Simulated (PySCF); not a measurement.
CH5BCl2OSi.
Structure used (PBE0-D3(BJ)/def2-SVP), in Å, numbered top down from 1:
```
atom  x, y, z in Å
C1     1.992    0.357   -0.315
O2     0.603    0.385   -0.483
Si3   -0.483   -0.300    0.578
B4    -2.328   -0.101   -0.206
Cl5   -3.680   -0.835    0.632
Cl6   -2.626    0.780   -1.679
H7     2.378   -0.674   -0.204
H8     2.465    0.801   -1.204
H9     2.314    0.939    0.569
H10   -0.426    0.369    1.921
H11   -0.168   -1.750    0.797
```

Computed with PySCF, PBE0-D3(BJ)/def2-SVP geometry optimisation, gas phase.

Masses are those of the commonest isotopes; rigid-rotor values at the optimised geometry. The values belong to one conformer with, in the numbering `[CH3:1][O:2][SiH2:3][B:4]([Cl:5])[Cl:6]`, C1–O2–Si3–B4 -176°, O2–Si3–B4–Cl5 176°.

Task: What are A, B and C (GHz)?

Result: Ia = 176.74, Ib = 524.04, Ic = 691.00 u·Å²; 505379 MHz·u·Å²/I gives 2860, 964.4 and 731.4 MHz, that is A = 2.8595, B = 0.9644, C = 0.7314 GHz.

Task: What kind of rotor is it?

Result: An asymmetric top: κ = (2 × 964.4 − 2860 − 731.4)/(2860 − 731.4) = -0.78.

Task: Is it planar, by Δ = Ic − Ia − Ib?

Result: Not planar: Δ = Ic − Ia − Ib = -9.78 u·Å². For a rigid frame Δ = −2 Σ m c², so Σ m c² = 4.89 u·Å² lies off the ab plane: 4.60 from hydrogen and 0.29 from heavier atoms. The atom farthest from that plane is 1.34 Å away.

Task: Give the other two planar moments, Paa and Pbb, and the rms extents of the mass along the axes.

Result: Paa = Σ m a² = (Ib + Ic − Ia)/2 = 519.15 and Pbb = Σ m b² = (Ia + Ic − Ib)/2 = 171.85 u·Å². With the mass M = 141.96 u, the rms extents √(P/M) along a, b and c are 1.91, 1.10, 0.19 Å.

Task: Where do the levels up to J = 5 lie, in cm⁻¹?

Result: Above 0(0,0):
J = 1: 1(0,1) 0.0566, 1(1,1) 0.1198, 1(1,0) 0.1276
J = 2: 2(0,2) 0.1690, 2(1,2) 0.2251, 2(1,1) 0.2485, 2(2,1) 0.4381, 2(2,0) 0.4388
J = 3: 3(0,3) 0.3361, 3(1,3) 0.3828, 3(1,2) 0.4294, 3(2,2) 0.6078, 3(2,1) 0.6111, 3(3,1) 0.9437, 3(3,0) 0.9437
J = 4: 4(0,4) 0.5559, 4(1,4) 0.5922, 4(1,3) 0.6697, 4(2,3) 0.8335, 4(2,2) 0.8433, 4(3,2) 1.1712, 4(3,1) 1.1715, 4(4,1) 1.6398, 4(4,0) 1.6398
J = 5: 5(0,5) 0.8265, 5(1,5) 0.8530, 5(1,4) 0.9686, 5(2,4) 1.1149, 5(2,3) 1.1368, 5(3,3) 1.4560, 5(3,2) 1.4570, 5(4,2) 1.9241, 5(4,1) 1.9241, 5(5,1) 2.5266, 5(5,0) 2.5266

Task: Predict some low-J microwave lines.

Result: The dipole components are |μa| = 1.18 D, |μb| = 0.60 D, |μc| = 0.04 D. Intensities carry the squares of the components, which stand as 1.00 : 0.25 : 0.00 (a : b : c). Some lines, for components of 0.1 D or more:

| type | branch | J(Ka,Kc) | MHz | lower level (cm⁻¹) |
| --- | --- | --- | --- | --- |
| a | Q | 3(1,2) ← 3(1,3) | 1397 | 0.383 |
| a | R | 1(0,1) ← 0(0,0) | 1696 | 0.000 |
| b | Q | 1(1,0) ← 1(0,1) | 2128 | 0.057 |
| b | Q | 2(1,1) ← 2(0,2) | 2381 | 0.169 |
| a | R | 2(1,2) ← 1(1,1) | 3159 | 0.120 |
| b | R | 1(1,1) ← 0(0,0) | 3591 | 0.000 |
| a | R | 2(1,1) ← 1(1,0) | 3625 | 0.128 |
| a | R | 3(1,3) ← 2(1,2) | 4726 | 0.225 |
| b | R | 2(1,2) ← 1(0,1) | 5054 | 0.057 |
| a | R | 3(2,2) ← 2(2,1) | 5087 | 0.438 |
| a | R | 3(2,1) ← 2(2,0) | 5167 | 0.439 |
| a | R | 3(1,2) ← 2(1,1) | 5424 | 0.248 |
| b | Q | 3(2,1) ← 3(1,2) | 5449 | 0.429 |
| b | Q | 2(2,1) ← 2(1,2) | 6384 | 0.225 |
| b | Q | 3(3,0) ← 3(2,1) | 9971 | 0.611 |
| b | Q | 3(3,1) ← 3(2,2) | 10070 | 0.608 |
| b | R | 3(2,2) ← 2(1,1) | 10773 | 0.248 |
| b | R | 3(3,0) ← 2(2,1) | 15159 | 0.438 |

No frequency check. Constants of a rigid frame at the computed geometry: no zero-point averaging, no centrifugal distortion. A rigid rotor knows nothing of internal rotation, which can split or shift real lines. Quadrupole hyperfine structure (11B, 35Cl) is left out.

Time and hardware: the PBE0-D3(BJ)/def2-SVP geometry optimisation behind this (11 atoms in its input) needed 60 s on one thread of Intel Xeon Platinum 8488C, with a peak memory of 0.53 GiB. The host was shared with other jobs, which can slow a run.
